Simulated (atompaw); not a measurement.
# Mn (Z = 25): PAW (atompaw) pseudisation with LDA (PW92), scalar-relativistic reference atom.

```
Element                 : Mn
Generator               : atompaw 4.2.0.5
Type                    : PAW
Functional              : LDA (PW92)
Relativity              : scalar-relativistic
Frozen core             : [Ne]
Valence charge          : 15
Reference configuration : 3s2 3p6 3d6 4s1 4p0
Partial waves           : 3s (bound): rc 1.55 bohr; 4s (bound): rc 1.45 bohr; 3p (bound): rc 1.00 bohr; 4p (bound, empty): rc 1.55 bohr; 3d (bound): rc 1.55 bohr; 3d channel at 3.15 Ry: rc 1.55 bohr
Local potential         : bessel scheme, radius 1.15 bohr
Core correction         : smooth core density matched at 0.90 bohr
Augmentation charge     : sinc compensation charge, radius 1.25 bohr; PAW radius 1.55 bohr; waves and projectors: custom polynom2 7 10 vanderbiltortho
```

Calculated quality:

```
Ghost test                                               : no extra level below or beside the all-electron valence levels (s, p, d, f tested) (spherical-Bessel basis up to 400 Ry, 20 bohr box)
Lowest eigenvalue of the overlap operator                : 0.62 (p channel)
Overlap eigenvalues printed by atompaw (projector basis) : 0.955, 1.54, 3.1, 142, 568, 1.29e+05
Share of each valence orbital outside the PAW sphere     : 3s 3 %, 4s 95 %, 3p 6 %, 4p 99 %, 3d 31 %
```

Generation and tests took about 3.8 s on one core of a shared server CPU.
